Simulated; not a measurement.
Reaction (atomization): `BO[CH2][AlH2]` → Al• + B• + C• + 6 H• + O•

Isolated molecules relaxed with PBE0-D4/def2-TZVP; ΔE leaves out vibrations. CBS: MP2 limit from def2 TZ/QZ plus the TZ coupled-cluster correction, frozen cores. This one scheme is used for every species, atoms too. DFT in def2-TZVPP. B3LYP here is the variant with VWN-RPA as its local correlation; programs differ in this. HSE06 is defined as in plane-wave codes. No spin–orbit coupling; open shells (•) take unrestricted orbitals. Spin–orbit coupling would lower the free atoms: a little for Al, B, C, O. Each species was taken in one conformer, which may not be the lowest.

`BO[CH2][AlH2]`:

```xyz
10

B     0.766   -1.699    0.651
O     0.131   -0.558    0.935
C     0.328    0.644    0.188
Al   -1.287    1.196   -0.815
H     1.554   -1.743   -0.260
H     0.511   -2.649    1.333
H     1.186    0.531   -0.492
H     0.614    1.431    0.897
H    -2.520    0.211   -0.954
H    -1.282    2.636   -1.484
```

```tsv
level	ΔE (kcal/mol)	difference from CCSD(T)/CBS
LDA (SPW92)	919.3	106.4
PBE-D4	821.6	8.7
revPBE-D4	803.6	-9.3
BLYP-D4	812.7	-0.2
r2SCAN-D4	817.0	4.1
B97M-V	821.3	8.4
PBE0-D4	810.2	-2.7
B3LYP-D4	815.9	3.0
r2SCANh-D4	812.3	-0.6
r2SCAN0-D4	805.7	-7.2
HSE06-D4	810.8	-2.1
BHLYP-D4	796.7	-16.2
ωB97X-V	816.7	3.8
ωB97M-V	817.5	4.6
B2PLYP	807.1	-5.8
PBE-QIDH	806.5	-6.4
PBE	817.9	5.0
revPBE	792.1	-20.8
BLYP	804.6	-8.3
r2SCAN	816.1	3.2
PBE0	807.1	-5.8
B3LYP	810.0	-2.9
r2SCANh	811.4	-1.5
r2SCAN0	804.7	-8.2
HSE06	807.9	-5.0
BHLYP	792.2	-20.7
CAM-B3LYP	817.8	4.9
LC-ωPBE	811.7	-1.2
HF/def2-SVP	621.1	-191.8
MP2/def2-SVP	784.2	-28.7
CCSD/def2-SVP	770.4	-42.5
CCSD(T)/def2-SVP	777.0	-35.9
MP2/def2-TZVPP	803.9	-9.0
SCS-MP2/def2-TZVPP	803.5	-9.4
CCSD(T)/def2-TZVPP	794.0	-18.9
HF/def2-QZVPP	613.2	-199.7
MP2/def2-QZVPP	815.2	2.3
SCS-MP2/def2-QZVPP	816.2	3.3
MP2/CBS(def2)	822.8	9.9
CCSD/CBS(def2)	803.3	-9.6
CCSD(T)/CBS	812.9	0
```

**Question.** What do rigid-rotor, harmonic-oscillator terms from PBE0-D4/def2-TZVP frequencies (298.15 K, 1 bar) make of the CCSD(T)/CBS value? (Estimate.)

**Answer.** The program gave: ΔZPE = -41.3 kcal/mol, ΔH = +781.7 kcal/mol, ΔS = 997 J/(mol·K), ΔG = +710.7 kcal/mol. Open shells count their whole term as degenerate.

Largest T1 diagnostic among the species: 0.018.

From r2SCAN to r2SCAN0 (25 % exact exchange), in def2-TZVPP and without D4, ΔE moves by −11.4 kcal/mol: exact exchange takes away binding that semilocal exchange gives to molecules. In def2-TZVPP, CCSD(T) changes the Hartree–Fock value by +182.1 kcal/mol (the triples alone add +9.7 kcal/mol) and MP2 changes it by +192.0 kcal/mol; breaking electron pairs costs correlation energy, which Hartree–Fock lacks.

For atomizations the MP2-based limit and the directly extrapolated one differ by several kJ/mol either way, and by 10 to 25 for some Ge, Se and Sn compounds, so smaller differences from it don't rank the levels.

Wall-clock times of runs on species here (10 atoms): BLYP-D4/def2-TZVPP single point, 2.5 s; PBE0-D4/def2-TZVPP single point, 4 s; B3LYP-D4/def2-TZVPP single point, 6.5 s; r2SCAN0-D4/def2-TZVPP single point, 10 s; MP2/def2-QZVPP single point, 24 s; PBE0-D4/def2-TZVP vibrational analysis, 2.4 min. They ran on 2 threads of Intel Xeon Platinum 8259CL. The hosts were shared, so the times are rough. The program was a development build.
